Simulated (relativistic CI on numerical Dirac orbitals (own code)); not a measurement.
Radial Dirac CI calculation of Lv II.

Command:

```sh
python run_levels.py task.json out
```

Input:

```
atom Lv  Z=116  charge=1  electrons=115
nucleus A=293  rms_radius_fm=6.1226
hamiltonian dirac-coulomb  breit=off  qed=on  c_scale=1
orbitals kli  potential=per-configuration
slater_scale 1
correlation none
mixing on
grid step=0.03 r_max=196.9
scf mixing=0.4 start=green max_iterations=150 tolerance=2e-08 node_fill=0.01
configurations
  [Rn] 5f14 6d10 7s2 7p3
  [Rn] 5f14 6d10 7s2 7p2 7d
  [Rn] 5f14 6d10 7s2 7p2 8s
  [Rn] 5f14 6d10 7s2 7p 7d2
  [Rn] 5f14 6d10 7s 7p4
end
```

Output:

```
SCF 1: [Rn] 5f14 6d10 7s2 7p3
 iter      energy (Ha)   residual   last orbital (Ha)
    1    -52154.245010   3.31e+00     -0.79951
    2    -52197.925246   1.58e+00     -0.51970
    3    -52204.658918   6.17e-01     -0.48986
    4    -52205.942828   6.43e-02     -0.51376
    5    -52205.952811   2.63e-02     -0.50420
    6    -52205.959827   1.08e-02     -0.50303
    7    -52205.961765   2.48e-03     -0.50571
    8    -52205.961608   1.47e-04     -0.50510
    9    -52205.961618   1.48e-04     -0.50509
   10    -52205.961631   7.42e-07     -0.50513
   11    -52205.961631   9.45e-07     -0.50513
   12    -52205.961631   4.70e-09     -0.50513
SCF 2: [Rn] 5f14 6d10 7s2 7p2 7d
 iter      energy (Ha)   residual   last orbital (Ha)
    1    -52154.395892   3.31e+00     -0.29176
    2    -52197.534065   1.58e+00     -0.22428
    3    -52204.286089   6.18e-01     -0.21862
    4    -52205.567762   5.89e-02     -0.22388
    5    -52205.572141   4.92e-02     -0.21914
    6    -52205.583954   1.46e-02     -0.22014
    7    -52205.586422   3.93e-03     -0.22098
    8    -52205.586192   1.66e-04     -0.22076
    9    -52205.586192   6.92e-05     -0.22074
   10    -52205.586196   1.02e-06     -0.22075
   11    -52205.586196   1.22e-06     -0.22075
   12    -52205.586196   1.68e-08     -0.22075
SCF 3: [Rn] 5f14 6d10 7s2 7p2 8s
 iter      energy (Ha)   residual   last orbital (Ha)
    1    -52154.546797   3.31e+00     -0.39866
    2    -52197.619225   1.58e+00     -0.32163
    3    -52204.395516   6.12e-01     -0.31204
    4    -52205.661400   6.03e-02     -0.31900
      ... 20 steps not shown
SCF 5: [Rn] 5f14 6d10 7s 7p4
 iter      energy (Ha)   residual   last orbital (Ha)
    1    -52154.013394   3.31e+00     -0.79951
    2    -52197.292271   1.58e+00     -0.52432
    3    -52204.027660   6.19e-01     -0.50011
    4    -52205.312137   6.05e-02     -0.52764
    5    -52205.321811   2.48e-02     -0.51474
    6    -52205.329696   1.16e-02     -0.51590
    7    -52205.331621   2.59e-03     -0.51898
    8    -52205.331484   2.00e-04     -0.51829
    9    -52205.331497   1.56e-04     -0.51828
   10    -52205.331510   7.00e-07     -0.51833
   11    -52205.331510   4.84e-07     -0.51833
   12    -52205.331510   5.51e-09     -0.51833
orbital energies (Ha): 6s -7.3094  6p1/2 -5.6868  6p3/2 -3.3972  6d3/2 -1.4736  6d5/2 -1.2700  7s -1.1670  7p1/2 -0.7707  7p3/2 -0.5051
configuration averages (Ha): Dirac-Coulomb, Breit, QED
  7s2 7p3                     -52205.961631    0.000000   64.575015
  7s2 7p2 7d                  -52205.586196    0.000000   64.574860
  7s2 7p2 8s                  -52205.679061    0.000000   64.575326
  7s2 7p 7d2                  -52205.150387    0.000000   64.574625
  7s 7p4                      -52205.331510    0.000000   64.572058
levels: no., configuration, term, J, E (cm-1), weight
   1 7s2 7p3                2P*  3/2              0.0  0.45
   2 7s2 7p2 8s             4P   1/2          37248.3  0.51
   3 7s2 7p3                4S*  3/2          54924.4  0.53
   4 7s2 7p2 7d             2D   3/2          54983.5  0.38
   5 7s2 7p2 7d             2D   5/2          57694.2  0.31
   6 7s2 7p3                2D*  5/2          61130.0  1.00
   7 7s2 7p3                2P*  1/2          68966.6  0.99
   8 7s2 7p2 8s             4P   3/2          94760.5  0.89
   9 7s2 7p2 8s             2P   1/2          98294.6  0.63
  10 7s2 7p2 8s             2D   5/2          99998.4  0.60
  11 7s2 7p2 8s             2D   3/2         102554.3  0.55
  12 7s2 7p2 7d             2P   3/2         113577.7  0.49
  13 7s2 7p2 7d             4F   7/2         114194.3  0.51
  14 7s2 7p2 7d             4F   5/2         114702.6  0.59
lowest total energy -52141.674158 Ha
end: converged
```

Against the reference input this run has: grid step 0.03, node fill of the KLI weights 0.01, Breit term off. The reference run ends at -52049.582725 Ha with Breit and QED terms.

With so few configurations and no correlation, terms lie too far apart (by 10 to 50 % or more near neutrality), their order can be wrong, and levels of other configurations are missing.
